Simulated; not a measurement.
Consider the redistribution: `C[N](C)[Hf]([SeH])([N](C)C)[N](C)C` + `C[CH2][AlH][I]` → `C[CH2][AlH][SeH]` + `C[N](C)[Hf]([I])([N](C)C)[N](C)C`.

Computed with an electronic-structure code on PBE0-D4/def2-TZVP structures; ΔE is electronic, products minus reactants. CCSD(T)/CBS is the MP2 limit (def2-TZVPP, def2-QZVPP) plus CCSD(T) − MP2 in def2-TZVPP, frozen cores. Elements past krypton have def2 core potentials. For Hf, I, Se outer-core shells are correlated without core-valence functions, which leaves a few kJ/mol of doubt a bond. Scalar relativity is left out up to krypton. Each species was taken in one conformer, which may not be the lowest.

```csv
level,ΔE (kcal/mol)
MP2/def2-QZVPP,-7.7
MP2/CBS(def2),-7.6
```

(1) What does CCSD(T)/CBS give? (An estimate is asked.)

Largest T1 diagnostic among the species: 0.014.

Results:

(1) The program gave: -7.2 kcal/mol. The listed levels differ from it by -0.5, -0.4 kcal/mol.

CCSD(T)/CBS has its own doubt, a few kJ/mol and more with outer-core shells, so smaller differences from it don't rank the levels.

Wall-clock times of runs on species here: CCSD(T)/def2-TZVPP single point (4 runs), 2.9 to 3.6 min each. They ran on 4 to 11 threads of AMD EPYC 7R13 or Arm Neoverse V1, plus one NVIDIA H100 GPU for 2 of the runs. Shared hosts; development build.
